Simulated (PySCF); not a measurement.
Isomers of C8H14O, mass 126.104 u with the commonest isotopes. Method used: PBE0/pcSseg-1 in PySCF (dipole) on a GFN2-xTB geometry, gas phase. One conformer each, none proved a minimum here; rigid rotors.

Problem. Order these by radius of gyration √(Σ m r²/M), smallest first.
A. `[CH3:1][CH2:2][C@@H:3]1[CH2:4][CH:5]=[C:6]([CH2:7][OH:8])[CH2:9]1` with C1–C2–C3–C4 -176°, C5–C6–C7–O8 7°, C6–C7–O8–H 53°, C2–C3–C4–C5 -143°, C3–C4–C5–C6 13°, C5–C6–C9–C3 -12°, C2–C3–C9–C6 143°
B. `[CH3:1][O:2]/[CH:3]=[CH:4]/[CH:5]1[CH2:6][CH2:7][CH2:8][CH2:9]1` with C1–O2–C3–C4 1°, C3–C4–C5–C6 -7°, C4–C5–C6–C7 -166°, C5–C6–C7–C8 34°, C6–C7–C8–C9 -11°, C7–C8–C9–C5 -16°
C. `[CH2:1]=[CH:2][C@@H:3]([CH2:4]/[CH:5]=[CH:6]/[CH3:7])[O:8][CH3:9]` with C1–C2–C3–C4 114°, C2–C3–C4–C5 -172°, C3–C4–C5–C6 117°, C2–C3–O8–C9 71°
D. `[OH:1][CH2:2][C@@H:3]1[CH2:4][C@H:5]2[CH2:6][CH2:7][C@@H:8]1[CH2:9]2` with H–O1–C2–C3 -61°, O1–C2–C3–C4 59°
E. `[CH3:1][CH2:2][C@H:3]1[CH2:4][CH2:5][CH2:6][CH2:7][C:8]1=[O:9]` with C1–C2–C3–C4 165°, C2–C3–C4–C5 -178°, C3–C4–C5–C6 -59°, C4–C5–C6–C7 57°, C5–C6–C7–C8 -56° (2-ethylcyclohexanone)
F. `[CH3:1][CH2:2]/[C:3]([CH3:4])=[C:5](\[CH3:6])[CH2:7][CH:8]=[O:9]` with C1–C2–C3–C4 85°, C3–C5–C7–C8 -96°, C5–C7–C8–O9 -100°
G. `[CH3:1][C:2](=[O:3])[CH:4]1[CH2:5][CH2:6][CH2:7][CH2:8][CH2:9]1` with C1–C2–C4–C5 52°, C2–C4–C5–C6 68°, C4–C5–C6–C7 59°, C5–C6–C7–C8 -59°, C6–C7–C8–C9 57°
H. `[CH2:1]=[C:2]([C:3]([CH3:4])=[O:5])[C:6]([CH3:7])([CH3:8])[CH3:9]` with C1–C2–C3–C4 61°

Solution. D (1.948 Å), G (2.000 Å), H (2.046 Å), E (2.101 Å), F (2.288 Å), A (2.421 Å), B (2.503 Å), C (2.532 Å).

Problem. Order these by rotational constant A, smallest first.
A. `[CH2:1]=[CH:2][C@@H:3]([CH2:4]/[CH:5]=[CH:6]/[CH3:7])[O:8][CH3:9]` with C1–C2–C3–C4 114°, C2–C3–C4–C5 -172°, C3–C4–C5–C6 117°, C2–C3–O8–C9 71°
B. `[CH2:1]=[C:2]([C:3]([CH3:4])=[O:5])[C:6]([CH3:7])([CH3:8])[CH3:9]` with C1–C2–C3–C4 61°
C. `[CH3:1][CH2:2][C@@H:3]1[CH2:4][CH:5]=[C:6]([CH2:7][OH:8])[CH2:9]1` with C1–C2–C3–C4 -176°, C5–C6–C7–O8 7°, C6–C7–O8–H 53°, C2–C3–C4–C5 -143°, C3–C4–C5–C6 13°, C5–C6–C9–C3 -12°, C2–C3–C9–C6 143°
D. `[CH3:1][CH2:2]/[C:3]([CH3:4])=[C:5](\[CH3:6])[CH2:7][CH:8]=[O:9]` with C1–C2–C3–C4 85°, C3–C5–C7–C8 -96°, C5–C7–C8–O9 -100°
E. `[CH3:1][CH2:2][C@H:3]1[CH2:4][CH2:5][CH2:6][CH2:7][C:8]1=[O:9]` with C1–C2–C3–C4 165°, C2–C3–C4–C5 -178°, C3–C4–C5–C6 -59°, C4–C5–C6–C7 57°, C5–C6–C7–C8 -56°
F. `[OH:1][CH2:2][C@@H:3]1[CH2:4][C@H:5]2[CH2:6][CH2:7][C@@H:8]1[CH2:9]2` with H–O1–C2–C3 -61°, O1–C2–C3–C4 59°
G. `[CH3:1][O:2]/[CH:3]=[CH:4]/[CH:5]1[CH2:6][CH2:7][CH2:8][CH2:9]1` with C1–O2–C3–C4 1°, C3–C4–C5–C6 -7°, C4–C5–C6–C7 -166°, C5–C6–C7–C8 34°, C6–C7–C8–C9 -11°, C7–C8–C9–C5 -16°

Solution. B (2312 MHz), D (2452 MHz), A (2568 MHz), E (2705 MHz), F (3200 MHz), C (4000 MHz), G (4674 MHz).

Problem. Order these by rotational constant C, smallest first.
A. `[OH:1][CH2:2][C@@H:3]1[CH2:4][C@H:5]2[CH2:6][CH2:7][C@@H:8]1[CH2:9]2` with H–O1–C2–C3 -61°, O1–C2–C3–C4 59°
B. `[CH2:1]=[C:2]([C:3]([CH3:4])=[O:5])[C:6]([CH3:7])([CH3:8])[CH3:9]` with C1–C2–C3–C4 61°
C. `[CH3:1][CH2:2][C@H:3]1[CH2:4][CH2:5][CH2:6][CH2:7][C:8]1=[O:9]` with C1–C2–C3–C4 165°, C2–C3–C4–C5 -178°, C3–C4–C5–C6 -59°, C4–C5–C6–C7 57°, C5–C6–C7–C8 -56° (2-ethylcyclohexanone)
D. `[CH3:1][CH2:2][C@@H:3]1[CH2:4][CH:5]=[C:6]([CH2:7][OH:8])[CH2:9]1` with C1–C2–C3–C4 -176°, C5–C6–C7–O8 7°, C6–C7–O8–H 53°, C2–C3–C4–C5 -143°, C3–C4–C5–C6 13°, C5–C6–C9–C3 -12°, C2–C3–C9–C6 143°
E. `[CH3:1][O:2]/[CH:3]=[CH:4]/[CH:5]1[CH2:6][CH2:7][CH2:8][CH2:9]1` with C1–O2–C3–C4 1°, C3–C4–C5–C6 -7°, C4–C5–C6–C7 -166°, C5–C6–C7–C8 34°, C6–C7–C8–C9 -11°, C7–C8–C9–C5 -16°
F. `[CH3:1][CH2:2]/[C:3]([CH3:4])=[C:5](\[CH3:6])[CH2:7][CH:8]=[O:9]` with C1–C2–C3–C4 85°, C3–C5–C7–C8 -96°, C5–C7–C8–O9 -100°

Solution. E (656.0 MHz), D (696.9 MHz), F (862.7 MHz), C (965.9 MHz), B (1139 MHz), A (1239 MHz).

```json
{"SMILES": "C=C(C(C)=O)C(C)(C)C", "point group": "C1", "Ia (u·Å²)": "218.61", "Ib (u·Å²)": "393.65", "Ic (u·Å²)": "443.82", "κ": "-0.75", "μa (D)": "0.75", "μb (D)": "2.06", "μc (D)": "1.43"}
{"SMILES": "CC/C(C)=C(\\C)CC=O", "point group": "C1", "Ia (u·Å²)": "206.14", "Ib (u·Å²)": "528.75", "Ic (u·Å²)": "585.83", "κ": "-0.88", "μa (D)": "2.61", "μb (D)": "1.37", "μc (D)": "1.01"}
{"SMILES": "CO/C=C/C1CCCC1", "point group": "C1", "Ia (u·Å²)": "108.13", "Ib (u·Å²)": "701.09", "Ic (u·Å²)": "770.41", "κ": "-0.97", "μa (D)": "0.05", "μb (D)": "1.02", "μc (D)": "0.40"}
{"SMILES": "C=C[C@@H](C/C=C/C)OC", "point group": "C1", "Ia (u·Å²)": "196.77", "Ib (u·Å²)": "650.97", "Ic (u·Å²)": "769.37", "κ": "-0.87", "μa (D)": "0.53", "μb (D)": "0.36", "μc (D)": "0.98"}
{"SMILES": "CC[C@@H]1CC=C(CO)C1", "point group": "C1", "Ia (u·Å²)": "126.35", "Ib (u·Å²)": "627.25", "Ic (u·Å²)": "725.15", "κ": "-0.93", "μa (D)": "1.52", "μb (D)": "0.02", "μc (D)": "0.98"}
{"SMILES": "OC[C@@H]1C[C@H]2CC[C@@H]1C2", "point group": "C1", "Ia (u·Å²)": "157.95", "Ib (u·Å²)": "390.85", "Ic (u·Å²)": "407.94", "κ": "-0.94", "μa (D)": "0.94", "μb (D)": "0.63", "μc (D)": "1.07"}
{"SMILES": "CC(=O)C1CCCCC1", "point group": "C1", "Ia (u·Å²)": "203.00", "Ib (u·Å²)": "364.62", "Ic (u·Å²)": "440.86", "κ": "-0.64", "μa (D)": "0.40", "μb (D)": "2.38", "μc (D)": "1.23"}
{"SMILES": "CC[C@H]1CCCCC1=O", "point group": "C1", "Ia (u·Å²)": "186.83", "Ib (u·Å²)": "402.82", "Ic (u·Å²)": "523.24", "κ": "-0.67", "μa (D)": "1.75", "μb (D)": "2.09", "μc (D)": "1.24"}
```

Cost: 8 timed runs behind this (PBE0/pcSseg-1 NMR shielding; inputs of 23 atoms) took 43 s to 2.3 min of wall time each (median 55 s), on one thread of various Arm Neoverse and Intel Xeon processors (where recorded). Some hosts were shared with other jobs, which can slow a run.
